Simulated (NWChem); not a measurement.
```tsv
	SMILES	formula	geometry optimised at
A	NC[SiH3]	CH7NSi	PBE0/def2-SVP
B	F[Se]I	SeIF	PBE-D3(BJ)/def2-SVP
C	[OH][GeH]([OH])[SiH3]	GeSiH6O2	PBE0/def2-SVP
D	[SiH2](Cl)C#CC	C3H5ClSi	PBE-D3(BJ)/def2-SVP
```

Q: Rank by dipole moment, lowest first, as NWChem gives it at LDA (Slater exchange, VWN5)/def2-SVP; def2 core potentials past Kr. Flexible species stand in one conformer each, which need not be the lowest.

A: C (0.38 D), B (1.54 D), A (1.80 D), D (2.81 D)
